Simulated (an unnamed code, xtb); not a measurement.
**Relaxing a trial structure of CHCuFGaO**

The starting geometry of this gas-phase singlet was built from a drawn formula by distance geometry and a force field; its bonds are those of `O=[C](F)[GaH][Cu]`.

```xyz
6

C     0.4436   -2.9755   -0.5220
Cu    0.6572   -2.0366    2.9817
F     0.0459   -4.1046   -1.2037
Ga    1.7600   -2.5306    0.6444
O    -0.2081   -1.9432   -0.7466
H     2.7292   -2.9218   -0.0056
```

Q: Where would you expect an optimisation with r2SCAN-D4/def2-SVP to take it?

A: It keeps its bonds, and is `O=[C](F)[GaH][Cu]`. Distances that change by over a tenth: C1–Ga4 (1.81 → 2.01 Å), Cu2–Ga4 (2.63 → 2.24 Å), Ga4–H6 (1.23 → 1.57 Å).

The energy falls by 2.68 eV over 17 steps:

| step | E − E(last) (eV) |
| --- | --- |
| 1 | 2.685 |
| 3 | 0.230 |
| 5 | 0.120 |
| 6 | 0.089 |
| 8 | 0.031 |
| 10 | 0.009 |
| 12 | 0.001 |
| 13 | 0.001 |
| 15 | 0.000 |
| 17 | 0.000 |

Final geometry (Å):

| atom | x (Å) | y (Å) | z (Å) |
| --- | --- | --- | --- |
| C | 0.2438 | -2.7946 | -0.6622 |
| Cu | 0.8928 | -2.3560 | 2.9117 |
| F | -0.1321 | -4.1218 | -0.8165 |
| Ga | 1.6135 | -2.6169 | 0.8046 |
| O | -0.2749 | -1.9677 | -1.3398 |
| H | 3.0848 | -2.6553 | 0.2502 |

From the same start GFN2-xTB ends elsewhere, differing in Ga4–O5 (2.11 against 2.93 Å here).

The end wasn't checked by frequencies. Run with the unnamed code, 68 s on 2 threads of Arm Neoverse V1, on a shared host.
